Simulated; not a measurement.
Computed with an electronic-structure code on PBE0-D4/def2-TZVP structures; ΔE is electronic, products minus reactants. CBS: MP2 limit from def2 TZ/QZ plus the TZ coupled-cluster correction, frozen cores. DFT in def2-TZVPP. One conformer a species, not always the lowest.

Consider the redistribution: `CB(P)C[SiH3]` + `COC[SiH2]F` → `COC[SiH2]P` + `CB(F)C[SiH3]`.

```tsv
level	ΔE (kJ/mol)
PBE-D4	-27.3
PBE0-D4	-27.3
MP2/def2-TZVPP	-18.5
SCS-MP2/def2-TZVPP	-19.3
CCSD/def2-TZVPP	-24.1
MP2/def2-QZVPP	-15.4
SCS-MP2/def2-QZVPP	-16.5
HF/CBS(def2)	-26.0
```

(1) What does CCSD(T)/CBS give? (Estimate.)

Largest T1 diagnostic among the species: 0.013.

## Answers

(1) Computed: -19.2 kJ/mol. The listed levels differ from it by -8.1, -8.1, 0.7, -0.1, -4.9, 3.8, 2.7, -6.8 kJ/mol.

The D4 term adds +6.9 kJ/mol with B3LYP and +3.8 kJ/mol with PBE0; it sums over pairs of atoms, weighted by their polarisabilities, and B3LYP, whose exchange is more repulsive, gets the larger term. In def2-TZVPP, CCSD(T) changes the Hartree–Fock value by +5.2 kJ/mol (the triples alone add +0.8 kJ/mol) and MP2 changes it by +10.0 kJ/mol.

CCSD(T)/CBS has its own doubt, a few kJ/mol and more with outer-core shells, so smaller differences from it don't rank the levels.

B3LYP here is the variant with VWN-RPA as its local correlation; programs differ in this.

Wall times of runs on species here (12 to 15 atoms): PBE-D4/def2-TZVPP single point (4 runs), 1.5 to 4 s each; MP2/def2-QZVPP single point (4 runs), 15 to 43 s each; PBE0-D4/def2-TZVP relaxation (4 runs), 19 to 55 s each; CCSD(T)/def2-TZVPP single point (4 runs), 52 s to 19 min each. They ran on 4 threads of various Arm Neoverse and Intel Xeon processors. The hosts were shared, so the times are rough. The program was a development build.
